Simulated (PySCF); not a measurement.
Excitations are Tamm–Dancoff values on a coarser integration grid. The basis has no diffuse functions, so Rydberg states are missing or too high.

Cartesian coordinates (Å):
```xyz
10

O      0.0844     0.1727    -1.1881
Al    -1.4045    -0.2195    -0.1319
O     -0.0838    -0.1758     1.1872
Al     1.4048     0.2189     0.1314
H      0.0767     0.7040    -1.9910
H     -2.3773     1.0277    -0.1101
H     -1.9391    -1.6992    -0.2945
H     -0.0771    -0.7040     1.9921
H      1.9345     1.7006     0.2928
H      2.3812    -1.0254     0.1121
```
Charge 0, multiplicity 1.

**Question.** Estimate the T1 excitation (TDA), LUMO, S1 excitation (TDA), total energy and HOMO that CAM-B3LYP-D3(BJ)/def2-TZVP // CAM-B3LYP-D3(BJ)/def2-SVP run with PySCF returns for this input.

**Answer.** 
| Item | Result |
|---|---|
| T1 excitation (TDA) | 5.88 eV |
| LUMO | 0.27 eV |
| S1 excitation (TDA) | 6.29 eV |
| total energy | -17391.68 eV |
| HOMO | -9.20 eV |
